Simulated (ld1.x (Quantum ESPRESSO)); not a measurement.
# Pseudopotential generation for Cr: RRKJ, PBE, scalar-relativistic.

ld1.x (Quantum ESPRESSO) 7.5 input, shortened:

```
&input
   title='Cr', zed=24., rel=1, dft='PBE', iswitch=3,
   config='[Ar] 3d5 4s1 4p0'
 /
 &inputp
   pseudotype=2, tm=.false., rho0=0.001, lloc=0,
   nlcc=.true., new_core_ps=.true., rcore=1.22
 /
3
3P  2  1   6.00   0.00  1.00  1.00  0.0
3D  3  2   5.00   0.00  2.00  2.00  0.0
4S  1  0   1.00   0.00  2.80  2.80  0.0
 &test
   configts(1)='3p6 3d5 4s1 4p0'
 /
```

All-electron outer shells of the reference configuration (PBE, scalar-relativistic, ld1.x):

| shell | level (eV) | outermost node (bohr) | outermost maximum (bohr) |
| --- | --- | --- | --- |
| 2p | -560.70 | – | 0.20 |
| 3s | -73.99 | 0.36 | 0.78 |
| 3p | -45.44 | 0.33 | 0.80 |
| 4s | -4.01 | 1.12 | 2.74 |
| 3d | -2.91 | – | 0.84 |
| 4p | -0.99 | 1.25 | 3.94 |

Question: Does the generator finish with these settings?

Answer: Yes, a potential is produced.

Question: Estimate the cutoffs (Ry, on a coarse ladder) from which the occupation-weighted sum of valence levels, in a spherical-Bessel basis at the reference potential, stays within 10 and 1 mRy of its value at 400 Ry.

Answer: 140 Ry and 200 Ry.

Question: Does the potential have ghost states?

Answer: No extra level below or beside the all-electron valence levels (p, d, s, f tested).

Question: Which valence shell sets the plane-wave cutoff?

Answer: 3p: its level needs 140 Ry to come within 1 mRy, against 45 Ry for 3d.

Question: Tests: 3p6 3d5 4s0 4p0; 3p6 3d4 4s0 4p0; 3p6 3d3 4s0 4p0; 3p6 3d2 4s0 4p0; 3p6 3d4 4s1 4p1; 3p6 3d5.5 4s0.5 4p0; 3p6 3d5 4s0.5 4p0. Which has the largest error in its energy relative to the reference configuration, and how large is it?

Answer: 3p6 3d4 4s1 4p1, with -651 meV (all-electron minus pseudo) on +3.51 eV.

The calculation behind this took 3.6 s (wall time) on one thread (processor not recorded).
